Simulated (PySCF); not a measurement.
CH₅F₂NSi, SMILES C(F)(F)[SiH2]N. Atoms are numbered in the order given.

```xyz
10

N     -1.9582    -0.5815     0.5114
Si    -0.8052     0.6540     0.1545
C      0.9123    -0.1903     0.1623
F      0.8899    -1.2034    -0.7668
F      1.8847     0.6971    -0.2048
H     -2.8467    -0.3562     0.9444
H     -2.0384    -1.3912    -0.0953
H     -0.9185     1.3180    -1.1785
H     -0.8712     1.6818     1.2294
H      1.2107    -0.6392     1.1281
```
Charge 0, spin multiplicity 1.

Geometry optimised at ωB97X-D3(BJ)/def2-SVP. This is a generated structure with no PubChem entry under its InChIKey; it may be hypothetical. Other conformers were not sampled.

Method: M06-2X/def2-TZVP (PySCF).

Atomic charges (e):

```tsv
atom	IAO	meta-Löwdin
N1	-0.88	-0.75
Si2	0.95	0.78
C3	0.18	0.23
F4	-0.33	-0.32
F5	-0.32	-0.31
H6	0.28	0.24
H7	0.27	0.24
H8	-0.16	-0.12
H9	-0.14	-0.10
H10	0.14	0.11
```

Computed Mayer and Wiberg (Löwdin basis) orders of the bonds:
```tsv
bond	Mayer	Wiberg
N1–Si2	1.12	1.55
Si2–C3	0.93	1.05
C3–F4	0.98	1.68
C3–F5	1.00	1.71
N1–H6	0.91	0.96
N1–H7	0.90	0.95
Si2–H8	0.96	0.93
Si2–H9	0.96	0.93
C3–H10	0.95	0.89
```
